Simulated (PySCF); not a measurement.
From computed data to an observable: dipole moment from atomic charges

Al(H)2(F)(AsH3) (AlAsFH5), SMILES [AsH3].[F][AlH2] (of its parts, which are bonded in the computed structure), neutral, multiplicity 1. Atoms are numbered in the order given.

```xyz
8

Al    -0.6136    -1.5395     0.0000
H     -1.3601    -1.5983     1.3976
H     -1.3601    -1.5983    -1.3976
F      1.0082    -2.0057     0.0000
As     0.0260     1.0860     0.0000
H      0.8811     1.6098     1.1355
H      0.8811     1.6098    -1.1355
H     -0.9974     2.2046     0.0000
```

Coordinates come from a B3LYP-D3(BJ)/def2-SVP optimisation.

Charges (e) from M06-2X/def2-TZVPD (PySCF):

```tsv
atom	ESP fit	IAO
Al1	0.822	0.802
H2	-0.289	-0.237
H3	-0.289	-0.237
F4	-0.443	-0.621
As5	-0.001	0.323
H6	0.072	-0.008
H7	0.072	-0.008
H8	0.055	-0.013
```

The dipole moment of the full density is 4.23 D.

**Question.** What dipole moment does each set of point charges give, and which comes closer to that of the density?

**Answer.** 
μ = Σ q r, and 1 e Å = 4.8032 D.
ESP fit: Σ q r = (-0.093, 0.899, 0.000) e Å, |μ| = 4.34 D.
IAO: Σ q r = (-0.466, 1.065, 0.000) e Å, |μ| = 5.58 D.
ESP fit comes closer in size. Point charges leave out the atoms' own dipoles (lone pairs, polarised bonds); fits to the potential absorb them, partitions of the density don't.
